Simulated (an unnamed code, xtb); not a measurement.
# Ranking isomers of C5H9BSi

10 gas-phase structures of C5H9BSi, from a drawn sample of its isomers (lower ones may exist). Each was relaxed with GFN2-xTB:

A. `BC1([SiH3])C=CC=C1`, a singlet
B. `BC1=CCC([SiH3])=C1`, a singlet
C. `BC1=C([SiH3])C=CC1`, a singlet
D. `BC1=CC([SiH3])=CC1`, a singlet
E. a singlet given by its coordinates
F. `BC1=C[C@@H]([SiH3])C=C1`, a singlet
G. `BC1=CCC=C1[SiH3]`, a singlet
H. `BC1=C([SiH3])CC=C1`, a singlet
I. `BC1=CC=C([SiH3])C1`, a singlet
J. `BC1=CC=C[C@@H]1[SiH3]`, a singlet

E (Å):

```yaml
atoms:
  - { symbol: C, position_ang: [-1.4207, 0.8525, -0.8254] }
  - { symbol: C, position_ang: [-2.4096, 0.0753, -0.1968] }
  - { symbol: C, position_ang: [-1.8380, -1.1059, 0.2690] }
  - { symbol: C, position_ang: [-0.4977, -1.1057, -0.0601] }
  - { symbol: C, position_ang: [-0.1621, 0.0930, -0.7629] }
  - { symbol: B, position_ang: [-0.2278, 1.3552, 0.3308] }
  - { symbol: Si, position_ang: [1.1911, 0.1754, -2.0633] }
  - { symbol: H, position_ang: [0.3520, 2.3401, 0.0635] }
  - { symbol: H, position_ang: [-0.4487, 1.1059, 1.4533] }
  - { symbol: H, position_ang: [-1.6310, 1.6492, -1.5182] }
  - { symbol: H, position_ang: [-3.4395, 0.3629, -0.0706] }
  - { symbol: H, position_ang: [-2.3493, -1.8655, 0.8333] }
  - { symbol: H, position_ang: [0.2165, -1.8628, 0.2144] }
  - { symbol: H, position_ang: [1.1712, 1.4868, -2.7126] }
  - { symbol: H, position_ang: [2.4995, -0.0703, -1.4501] }
  - { symbol: H, position_ang: [0.9075, -0.8662, -3.0583] }
```

Close contacts (Å): C1–C2 1.41, C1–C5 1.47, C1–B6 1.74, C2–C3 1.39, C3–C4 1.38, C4–C5 1.43, C5–B6 1.67, C5–Si7 1.88, C1–H10 1.08, C2–H11 1.08, C3–H12 1.08, C4–H13 1.08, B6–H8 1.17, B6–H9 1.17, Si7–H14 1.46, Si7–H15 1.47, Si7–H16 1.47.

Task: Which do you expect lowest at r2SCAN-D4/def2-SVP, and how would the others follow?

Result: Calculated order at r2SCAN-D4/def2-SVP: J (0.0), E (1.5), I (3.5), D (3.7), F (4.2), A (4.6), C (4.7), B (6.5), G (7.2), H (7.9) kcal/mol. Less than 1 kcal/mol parts I and D; D and F; F and A; A and C; B and G; G and H, so the order within those pairs means little.

Energies above the lowest of each column, in kcal/mol; the last columns are at PBE-D3(BJ)/def2-SVP geometries and were run for some of them only (a dash: not run or not comparable):

| structure | GFN2-xTB | HF/STO-3G | r2SCAN-D4/def2-SVP | PBE-D3(BJ)/def2-SVP | CCSD(T)/def2-SVP + ΔMP2/def2-TZVPP |
| --- | --- | --- | --- | --- | --- |
| J | 0.0 | 3.9 | 0.0 | 0.0 | 0.0 |
| E | 3.5 | 14.7 | 1.5 | 0.8 | 2.4 |
| I | 2.6 | 0.5 | 3.5 | 2.9 | 2.9 |
| D | 3.7 | 0.0 | 3.7 | 3.8 | 3.5 |
| F | 3.2 | 4.8 | 4.2 | 4.2 | 2.9 |
| A | 2.3 | 8.9 | 4.6 | – | – |
| C | 3.8 | 1.1 | 4.7 | – | – |
| B | 5.7 | 1.7 | 6.5 | – | – |
| G | 6.8 | 2.3 | 7.2 | – | – |
| H | 5.6 | 2.7 | 7.9 | – | – |

CCSD(T)/def2-SVP + ΔMP2/def2-TZVPP puts J lowest of those it was run on; HF/STO-3G picks D. CCSD(T)/def2-SVP + ΔMP2/def2-TZVPP orders those it was run on as J (0.0), E (2.4), I (2.9), F (2.9), D (3.5) kcal/mol. Less than 1 kcal/mol parts E and I; I and F; F and D, so the order within those pairs means little. Some further structures that were screened fall inside this span and aren't listed. Flexible structures stand in one conformer each, not always the lowest. Frequencies (GFN2-xTB) were run for D, E, F, I, J alone. ΔMP2 is the change of the MP2 energy from the smaller to the larger basis.

Over these structures GFN2-xTB departs from r2SCAN-D4/def2-SVP by 0.8 kcal/mol on average once a common shift is removed. The r2SCAN-D4/def2-SVP energy: about 9 s on a shared host (unnamed code).

Hardware for the timed runs behind this: 2 threads of AMD EPYC (Zen 3). The machines were shared, and the unnamed code was a development build.
